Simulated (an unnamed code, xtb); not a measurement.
Relative energy of two structures of C6H9B

We compare a, a singlet given by its coordinates, with b, `B[C@@H]1CC[C@H]1C#C`, a singlet. Both are isolated molecules in the gas phase, relaxed with PBE0-D3(BJ)/def2-SVP; the shapes shown needn't be the lowest conformers.

a (Å):

```yaml
atoms:
  - { symbol: C, position_ang: [-1.2219, -0.5248, 0.9821] }
  - { symbol: C, position_ang: [-1.4929, -1.8669, 0.8169] }
  - { symbol: C, position_ang: [-1.1121, -2.7940, 0.0313] }
  - { symbol: C, position_ang: [-2.0546, 0.7204, 0.6925] }
  - { symbol: C, position_ang: [-0.9761, 1.5371, 1.4375] }
  - { symbol: C, position_ang: [-0.4422, 0.2269, 2.0568] }
  - { symbol: B, position_ang: [-0.3335, -1.3559, -0.3686] }
  - { symbol: H, position_ang: [-0.7397, -0.8688, -1.4025] }
  - { symbol: H, position_ang: [0.8409, -1.3526, -0.0652] }
  - { symbol: H, position_ang: [-1.2075, -3.8383, -0.2337] }
  - { symbol: H, position_ang: [-3.0082, 0.6953, 1.2433] }
  - { symbol: H, position_ang: [-2.2559, 0.9526, -0.3619] }
  - { symbol: H, position_ang: [-1.3239, 2.3157, 2.1302] }
  - { symbol: H, position_ang: [-0.2505, 1.9786, 0.7396] }
  - { symbol: H, position_ang: [0.6435, 0.0652, 2.0914] }
  - { symbol: H, position_ang: [-0.8656, 0.0395, 3.0563] }
```

Close contacts (Å): C1–C2 1.38, C1–C4 1.53, C1–C6 1.53, C1–B7 1.82, C2–C3 1.27, C2–B7 1.74, C3–B7 1.68, C4–C5 1.54, C5–C6 1.54, C3–H10 1.08, C4–H11 1.10, C4–H12 1.10, C5–H13 1.10, C5–H14 1.10, C6–H15 1.10, C6–H16 1.10, B7–H8 1.21, B7–H9 1.21.

b (Å):

```yaml
atoms:
  - { symbol: C, position_ang: [-0.9407, -0.3843, 1.6309] }
  - { symbol: C, position_ang: [-0.2575, -1.6817, 1.1306] }
  - { symbol: C, position_ang: [-0.6290, -1.2849, -0.3081] }
  - { symbol: C, position_ang: [-0.8681, 0.1685, 0.1735] }
  - { symbol: C, position_ang: [-1.9944, 0.9150, -0.3497] }
  - { symbol: C, position_ang: [-2.9547, 1.5224, -0.7723] }
  - { symbol: B, position_ang: [-0.4782, 0.4253, 2.8698] }
  - { symbol: H, position_ang: [-0.0919, -0.1512, 3.8632] }
  - { symbol: H, position_ang: [-0.5387, 1.6345, 2.8795] }
  - { symbol: H, position_ang: [-2.0067, -0.6032, 1.8621] }
  - { symbol: H, position_ang: [0.8306, -1.6616, 1.2987] }
  - { symbol: H, position_ang: [-0.6452, -2.6374, 1.5111] }
  - { symbol: H, position_ang: [-1.5770, -1.7441, -0.6250] }
  - { symbol: H, position_ang: [0.1192, -1.4303, -1.1007] }
  - { symbol: H, position_ang: [0.0511, 0.7662, 0.0476] }
  - { symbol: H, position_ang: [-3.8008, 2.0655, -1.1500] }
```

Estimate E(b) − E(a) at the level CCSD(T)/def2-SVP + ΔMP2/def2-TZVPP.

Too close to call at this level: CCSD(T)/def2-SVP + ΔMP2/def2-TZVPP gives E(b) − E(a) = −1.28 kJ/mol.

How the difference moves with the method:

```json
{"level": "PBE0-D3(BJ)/def2-SVP", "geometry": "PBE0-D3(BJ)/def2-SVP", "E(b) − E(a) (kJ/mol)": "+28.44", "departure from the last row (kJ/mol)": "+29.71", "job, with rough time for the two": "optimisation, 6.7 min"}
{"level": "HF/def2-SVP", "geometry": "PBE0-D3(BJ)/def2-SVP", "E(b) − E(a) (kJ/mol)": "−62.88", "departure from the last row (kJ/mol)": "−61.60", "job, with rough time for the two": "part of the CCSD(T) run"}
{"level": "MP2/def2-SVP", "geometry": "PBE0-D3(BJ)/def2-SVP", "E(b) − E(a) (kJ/mol)": "+14.01", "departure from the last row (kJ/mol)": "+15.29", "job, with rough time for the two": "part of the CCSD(T) run"}
{"level": "CCSD(T)/def2-SVP", "geometry": "PBE0-D3(BJ)/def2-SVP", "E(b) − E(a) (kJ/mol)": "+3.71", "departure from the last row (kJ/mol)": "+4.98", "job, with rough time for the two": "single point"}
{"level": "CCSD(T)/def2-SVP + ΔMP2/def2-TZVPP", "geometry": "PBE0-D3(BJ)/def2-SVP", "E(b) − E(a) (kJ/mol)": "−1.28", "departure from the last row (kJ/mol)": "", "job, with rough time for the two": "single point, 3.5 min"}
```

The largest departure from CCSD(T)/def2-SVP + ΔMP2/def2-TZVPP is that of HF/def2-SVP, 61.60 kJ/mol. Levels run at GFN2-xTB geometries aren't shown. The last row adds to CCSD(T) the change of the MP2 difference between the two basis sets, here −4.98 kJ/mol.

With thermal terms from frequencies at re-optimised GFN2-xTB minima (ideal gas, soft modes damped towards free rotors, one conformer each, 298.15 K, 1 atm): on the last row, ΔE + ΔZPE = −5.95, ΔH = −3.89, ΔG = −9.35 kJ/mol.

The correlated steps freeze 7 core orbitals. Mirror images aren't counted in ΔG. Programs: unnamed code, xtb 6.7.1; the last row on 2 threads of Intel(R) Xeon(R) Processor @ 2.50GHz (Skylake/Cascade Lake) on a shared host.

Wall times with 16 atoms in the input: unnamed code (10 runs), 0.55 s to 4.7 min each. They ran on 2 threads of Intel Xeon at 2.5 GHz (Skylake/Cascade Lake). The times give a sense of scale. The machines were shared with other jobs. The unnamed code was a development build.
